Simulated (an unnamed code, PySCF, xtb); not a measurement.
Pulling on the C3–H4 bond in CH5BSe (SMILES CB[SeH]) (multiplicity 1 held, fragments rigid). Energies count from the point at 1.096 Å.
Geometry at that point (charge 0, multiplicity 1):
```xyz
8

B     -0.153    -0.553     1.063
H     -1.132    -0.589     1.735
C      1.169    -1.264     1.482
H      0.979    -2.333     1.632
H      1.494    -0.888     2.458
H      2.000    -1.161     0.783
Se    -0.234     0.425    -0.598
H     -1.635     0.865    -0.493
```

```csv
level,energy at R = 3.507 Å (kcal/mol),cost
GFN2-xTB,123.90,-
R-HF/3-21G,195.08,-
R-HF/cc-pVTZ,180.57,-
R-PBE/cc-pVTZ,132.08,×1
U-PBE/cc-pVTZ,107.55,-
R-r2SCAN/cc-pVTZ,140.89,×2
U-r2SCAN/cc-pVTZ,106.63,-
U-B3LYP/LANL2DZ,110.38,-
R-B3LYP/cc-pVTZ,142.38,×0.7
R-wB97X-V/cc-pVTZ,167.18,×2
U-wB97X-V/cc-pVTZ,111.91,-
R-MP2/cc-pVTZ,146.09,-
R-SCS-MP2/cc-pVTZ,139.46,-
R-CCSD/cc-pVTZ,125.28,-
R-CCSD(T)/cc-pVTZ,100.16,×10
"CASSCF(2,2)/cc-pVTZ",98.09,-
"SC-NEVPT2 on CASSCF(2,2)/cc-pVTZ",108.92,-
"FIC-NEVPT4(SD) on CASSCF(2,2)/cc-pVTZ",110.11,-
"FIC-MRCISD on CASSCF(2,2)/cc-pVTZ",108.56,-
"FIC-MRCISD+Q on CASSCF(2,2)/cc-pVTZ",110.09,-
```

The rows run from 98.09 (CASSCF(2,2)/cc-pVTZ) to 195.08 kcal/mol (R-HF/3-21G). In cc-pVTZ the value moves R-HF 180.57, R-MP2 146.09, R-CCSD 125.28, R-CCSD(T) 100.16, a shift of -80.41 from R-HF to R-CCSD(T). At this length restricted coupled cluster breaks down: R-CCSD ends too high and the perturbative triples overshoot, taking R-CCSD(T) too low (FIC-MRCISD+Q gives 110.09), so both values show a failure of the method and not the bond's true energy. The 3 U-functionals in cc-pVTZ without D3 or D4 span 5.27, from U-r2SCAN to U-wB97X-V.

R- and RO- levels are restricted; in cc, def2 and unpolarised 6-31G sets they are followed outwards from rest. U- levels take the lowest unrestricted solution at each point, which mixes spins at long bonds. Active spaces are followed from a long bond inwards. Levels need not reach the same state.

Correlated levels freeze the cores. Filled d and f shells under p-block atoms count as core. Rows in 3-21G, LANL2DZ carry no dispersion term and start afresh at each structure; the Pople sets are all-electron and without relativity. LANL2DZ brings its own core potentials from Na on.

Doubts at one or more of the structures used: a restricted determinant that unrestricted orbitals would lower (R-HF/3-21G, R-HF/cc-pVTZ, R-PBE/cc-pVTZ, R-r2SCAN/cc-pVTZ, R-B3LYP/cc-pVTZ, R-wB97X-V/cc-pVTZ, R-MP2/cc-pVTZ, R-SCS-MP2/cc-pVTZ, R-CCSD/cc-pVTZ, R-CCSD(T)/cc-pVTZ); a spin-contaminated determinant (U-PBE/cc-pVTZ, U-r2SCAN/cc-pVTZ, U-B3LYP/LANL2DZ, U-wB97X-V/cc-pVTZ); other coupled-cluster roots lie near (R-CCSD/cc-pVTZ, R-CCSD(T)/cc-pVTZ); T1 above 0.05 (R-CCSD/cc-pVTZ, R-CCSD(T)/cc-pVTZ).

Programs: unnamed code (Gaussian basis) for Hartree–Fock, density functionals and correlated methods; PySCF for 3-21G rows, LANL2DZ rows; xtb for the GFN methods. Values without a source in brackets are computed. The GFN methods have no spin term and hold the electronic entropy of 300 K.

Costs are rough ratios of core time to R-PBE/cc-pVTZ (about 7 s over the structures, on one shared machine); a dash marks a level with no comparable run of its own.

The unnamed code is a first-principles code.
